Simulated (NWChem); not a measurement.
```tsv
	SMILES	formula	geometry optimised at
A	C=C[SiH](C)F	C3H7FSi	PBE-D3(BJ)/def2-SVP
B	[SiH3][O][Zn][I]	ZnSiH3OI	PBE0/def2-SVP
C	[Cl][BiH][Cl]	BiHCl2	PBE0/def2-SVP
D	FB1OC=CO1	C2H2BFO2	PBE0/def2-SVP
```

Task: Rank by dipole moment, lowest first, as NWChem gives it at B3LYP/def2-SVP; def2 core potentials past Kr. Flexible species stand in one conformer each, which need not be the lowest.

Result: B (0.58 D), A (1.77 D), D (2.39 D), C (3.86 D)
